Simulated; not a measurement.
All-electron atom: Rg in [Rn] 5f14 6d10 7s1 (a chosen configuration; the ground configuration is not known). All-electron calculation, scalar-relativistic Kohn-Sham, r2SCAN, spin-unpolarised, spherical densities, finite nucleus; meta-GGA in the generalised Kohn-Sham scheme; Fermi nuclear charge, rms radius 6.05 fm (estimated from 0.836 A^(1/3) + 0.57 fm). Program: a radial shooting solver on a logarithmic mesh with Libxc functionals. Some entries of the table are withheld. Estimate them.

orbital,occ.,eigenvalue (hartree),<r^2> (bohr^2)
1s,2,-6896.643,0.0001452
2s,2,(1),0.002113
2p,6,-1058.002,0.002181
3s,2,-374.4828,0.01373
3p,6,-283.1759,(2)
3d,10,-226.4816,0.01400
4s,2,-106.5057,0.06138
4p,6,-76.90007,0.07726
4d,10,-55.22965,0.08346
4f,14,-34.98378,0.07580
5s,2,-27.18307,0.2395
5p,6,-17.44035,(3)
5d,10,(4),0.4114
6s,2,-4.68562,1.017
5f,14,-2.35202,0.6213
6p,6,-2.11003,(5)
7s,1,-0.31128,7.418
6d,10,-0.24064,4.043

Answer. 
(1) 2s eigenvalue (hartree): -1399.065
(2) 3p <r^2> (bohr^2): 0.01639
(3) 5p <r^2> (bohr^2): 0.3195
(4) 5d eigenvalue (hartree): -9.57851
(5) 6p <r^2> (bohr^2): 1.623

Cost: the run behind this needed 0.18 s (wall time) on one thread (processor not recorded).
